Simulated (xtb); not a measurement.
CH$_{3}$Si, charge +1, singlet, at a GFN2-xTB geometry (a state made from the parent by changing its charge), atoms displaced at random by about 0.1 Å a coordinate; GFN2-xTB run with xtb.

Input for xtb:
```
$ xtb mol.xyz --gfn 2 --chrg 1 --opt sloppy --json

# file mol.xyz
5

C     -1.01634284     0.00339470    -0.06466585
Si     0.74354956    -0.07839386     0.04913306
H     -1.49811683    -0.55260342    -0.80092227
H     -1.43488854     1.02168614    -0.15131379
H     -1.63515183    -0.41875353     0.89316619
```

The log (banner, timings and long lists left out):

```
   ID    Z sym.   atoms
    1    6 C      1
    2   14 Si     2
    3    1 H      3-5

           -------------------------------------------------
          |                Calculation Setup                |
           -------------------------------------------------

           -------------------------------------------------
          |                 G F N 2 - x T B                 |
           -------------------------------------------------

          ...................................................
          :                      SETUP                      :
          :.................................................:
          :  # basis functions                  17          :
          :  # atomic orbitals                  16          :
          :  # shells                            8          :
          :  # electrons                        10          :
          :  max. iterations                   250          :
          :  Hamiltonian                  GFN2-xTB          :
          :  restarted?                      false          :
          :  GBSA solvation                  false          :
          :  PC potential                    false          :
          :  electronic temp.          300.0000000     K    :
          :  accuracy                    1.0000000          :
          :  -> integral cutoff          0.2500000E+02      :
          :  -> integral neglect         0.1000000E-07      :
          :  -> SCF convergence          0.1000000E-05 Eh   :
          :  -> wf. convergence          0.1000000E-03 e    :
          :  Broyden damping             0.4000000          :
          :  net charge                          1          :
          :  unpaired electrons                  0          :
          ...................................................

 iter      E             dE          RMSdq      gap      omega  full diag
   1     -4.9201783 -0.492018E+01  0.136E+01    3.38       0.0  T
   2     -4.9628807 -0.427025E-01  0.132E+01    2.70       1.0  T
   3     -4.9672953 -0.441456E-02  0.925E+00    2.82       1.0  T
   4     -4.9658831  0.141220E-02  0.321E+00    2.81       1.0  T
   5     -4.9654527  0.430423E-03  0.133E+00    3.23       1.0  T
   6     -4.9679176 -0.246492E-02  0.798E-01    3.16       1.0  T
   7     -4.9695202 -0.160258E-02  0.280E-01    3.09       1.0  T
   8     -4.9697822 -0.261994E-03  0.104E-01    3.05       1.0  T
   9     -4.9697848 -0.262872E-05  0.361E-03    3.05      12.4  T
  10     -4.9697848 -0.380457E-08  0.334E-03    3.05      13.4  T
  11     -4.9697848 -0.413794E-07  0.325E-04    3.05     137.6  T
  12     -4.9697848 -0.317060E-09  0.212E-04    3.05     211.4  T

   *** convergence criteria satisfied after 12 iterations ***

         :::::::::::::::::::::::::::::::::::::::::::::::::::::
         ::                     SUMMARY                     ::
         :::::::::::::::::::::::::::::::::::::::::::::::::::::
         :: total energy              -4.893025985529 Eh    ::
         :: gradient norm              0.125035843097 Eh/a0 ::
         :: HOMO-LUMO gap              3.053600683189 eV    ::
         ::.................................................::
         :: SCC energy                -4.969784796767 Eh    ::
         :: -> isotropic ES            0.109867082876 Eh    ::
         :: -> anisotropic ES         -0.014049854629 Eh    ::
         :: -> anisotropic XC         -0.013065048429 Eh    ::
         :: -> dispersion             -0.001198641297 Eh    ::
         :: repulsion energy           0.076758811238 Eh    ::
         :: add. restraining           0.000000000000 Eh    ::
         :: total charge               1.000000000000 e     ::
         :::::::::::::::::::::::::::::::::::::::::::::::::::::

      -----------------------------------------------------------
     |                   =====================                   |
     |                        A N C O P T                        |
[...]
 * total energy  :    -4.8930260 Eh     change       -0.1187193E-09 Eh
 * total energy  :    -4.9052061 Eh     change       -0.1218015E-01 Eh
 * total energy  :    -4.9071595 Eh     change       -0.1953358E-02 Eh
 * total energy  :    -4.9073209 Eh     change       -0.1614151E-03 Eh
 * total energy  :    -4.9073550 Eh     change       -0.3412156E-04 Eh
   *** GEOMETRY OPTIMIZATION CONVERGED AFTER 5 ITERATIONS ***
         :: total energy              -4.907355031000 Eh    ::
[...]
         :: add. restraining           0.000000000000 Eh    ::
         :: total charge               1.000000000000 e     ::
         :::::::::::::::::::::::::::::::::::::::::::::::::::::

           -------------------------------------------------
          |                Property Printout                |
           -------------------------------------------------

    * Orbital Energies and Occupations

         #    Occupation            Energy/Eh            Energy/eV
      -------------------------------------------------------------
         1        2.0000           -0.9198338             -25.0300
         2        2.0000           -0.7705762             -20.9684
         3        2.0000           -0.6915799             -18.8188
         4        2.0000           -0.6914364             -18.8149
         5        2.0000           -0.6322545             -17.2045 (HOMO)
         6                         -0.5279954             -14.3675 (LUMO)
         7                         -0.5279363             -14.3659
         8                         -0.4062541             -11.0547
         9                         -0.2955995              -8.0437
        10                         -0.2954752              -8.0403
        11                         -0.2780528              -7.5662
        12                         -0.2776664              -7.5557
        13                         -0.0162420              -0.4420
        14                          0.0025507               0.0694
        15                          0.0030907               0.0841
        16                          0.1997081               5.4343
      -------------------------------------------------------------
                  HL-Gap            0.1042590 Eh            2.8370 eV
             Fermi-level           -0.5801250 Eh          -15.7860 eV

     #   Z          covCN         q      C6AA      α(0)
     1   6 C        3.649    -0.214    25.131     7.201
     2  14 Si       0.879     0.678   208.126    31.350
     3   1 H        0.923     0.179     1.212     1.722
     4   1 H        0.924     0.179     1.214     1.723
     5   1 H        0.923     0.179     1.214     1.723

 Mol. C6AA /au·bohr⁶  :        501.769149
 Mol. C8AA /au·bohr⁸  :      25115.468380
 Mol. α(0) /au        :         43.719046

Wiberg/Mayer (AO) data.
largest (>0.10) Wiberg bond orders for each atom

 ---------------------------------------------------------------------------
     #   Z sym  total        # sym  WBO       # sym  WBO       # sym  WBO
 ---------------------------------------------------------------------------
     1   6 C    3.977 --     2 Si   1.302     3 H    0.892     4 H    0.892
                             5 H    0.892
     2  14 Si   1.525 --     1 C    1.302
     3   1 H    0.968 --     1 C    0.892
     4   1 H    0.968 --     1 C    0.892
     5   1 H    0.968 --     1 C    0.892
 ---------------------------------------------------------------------------

Topologies differ in total number of bonds
Writing topology from bond orders to xtbtopo.mol

molecular dipole:
                 x           y           z       tot (Debye)
 q only:       -0.098      -0.097       0.058
   full:       -0.203      -0.091       0.053       0.581
molecular quadrupole (traceless):
                xx          xy          yy          xz          yz          zz
 q only:        3.825      -0.276      -1.911       0.280      -0.022      -1.915
  q+dip:        4.334      -0.295      -2.170       0.315      -0.022      -2.164
   full:        0.409      -0.005      -0.205       0.010      -0.008      -0.204

optimized geometry written to: xtbopt.xyz

           -------------------------------------------------
          | TOTAL ENERGY               -4.907355031000 Eh   |
          | GRADIENT NORM               0.001883067775 Eh/α |
          | HOMO-LUMO GAP               2.837032476012 eV   |
           -------------------------------------------------

normal termination of xtb
```
